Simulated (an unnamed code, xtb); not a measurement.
PBE against B3LYP (VWN5) for dimethyl telluride (SMILES C[Te]C), multiplicity 1. Each level is taken at its own relaxed geometries (xtb for GFN2-xTB; the unnamed code for the rest; where no basis is named, def2-TZVP with def2 ECPs; correlated levels with the program's default frozen cores; DFT functionals carry a dispersion term only where D3 is named).

The structure compared is the lowest at B3LYP (VWN5) among those that both levels reach and that pass the checks made (modes over 15 cm⁻¹, clear bonding, no singlet with degenerate open orbitals and, where defined, T1 under 0.022 for singlets or 0.03 for open shells and <S²> within 0.1 of the pure value). Its geometry at PBE:

```xyz
9

C      1.5896     0.0024     0.0090
Te    -0.0024    -0.4085    -1.3941
C     -1.5895     0.0043     0.0140
H      2.5337    -0.1539    -0.5259
H      1.5258    -0.6904     0.8548
H      1.5255     1.0419     0.3479
H     -2.5355    -0.1527    -0.5175
H     -1.5228    -0.6875     0.8604
H     -1.5242     1.0442     0.3515
```
Charge 0, spin multiplicity 1.

```tsv
quantity	GFN2-xTB	PBE	B3LYP (VWN5)	MP2
mean C–H bond (Å)	1.082	1.096	[?]	1.088
mean C–Te bond (Å)	2.161	2.161	[?]	2.126
highest mode (cm⁻¹)	3082	3100	[?]	3200
harmonic zero-point energy (kcal/mol)	45.31	44.47	[?]	46.36
```

Problem. Estimate the withheld B3LYP (VWN5) values from the levels shown.

Solution. 
- mean C–H bond (Å), B3LYP (VWN5): 1.088
- mean C–Te bond (Å), B3LYP (VWN5): 2.163
- highest mode (cm⁻¹), B3LYP (VWN5): 3154
- harmonic zero-point energy (kcal/mol), B3LYP (VWN5): 45.61

PBE − B3LYP (VWN5): mean C–H bond (Å) +0.008; mean C–Te bond (Å) -0.002; highest mode (cm⁻¹) -54; harmonic zero-point energy (kcal/mol) -1.14.

The ab initio and DFT runs are restricted. MP2 started from a stationary point reached with B3LYP (VWN5)/def2-TZVP with def2 ECPs. Only some starts were tried; other isomers or loose complexes may lie lower. Modes are matched by rank, not by symmetry. 

B3LYP (VWN5) is itself an approximate functional, so these are differences between two approximations. Differences are taken before rounding.
Bonds are judged by distance (1.2 times the sum of covalent radii, 1.32 for bridging hydrogen, 1.5 where pieces are held stiffly; atoms across a flat four-ring of two O, N, S or halogen bridges, and doubly bridged s-block atoms, are not joined).
